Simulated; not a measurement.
Coulomb parameter of the 4d shell of the palladium ion Pd3+ in the model configuration [Kr] 4d5 5p2, as a second difference U = [E(n + 0.5) + E(n - 0.5) - 2 E(n)] / (0.5)^2 with all orbitals relaxed. "Bare": the charge of the atom changes with n. "Screened": the 5p shell takes up the change at fixed total charge, which measures U(4d,4d) + U(5p,5p) - 2 U(4d,5p). Method: Dirac Kohn-Sham, BLYP, spin-unpolarised, spherical densities, finite nucleus; open shells are shared between the two j in proportion to 2j + 1; Fermi nuclear charge, rms radius 4.5318 fm; computed with a radial shooting solver on a logarithmic mesh with Libxc functionals. Estimate both.

Answer. U(bare) = 15.476 eV, U(screened by 5p) = 3.513 eV.

Timing: 5 timed runs behind this took 0.1 s of wall time each, on one thread (processor not recorded).
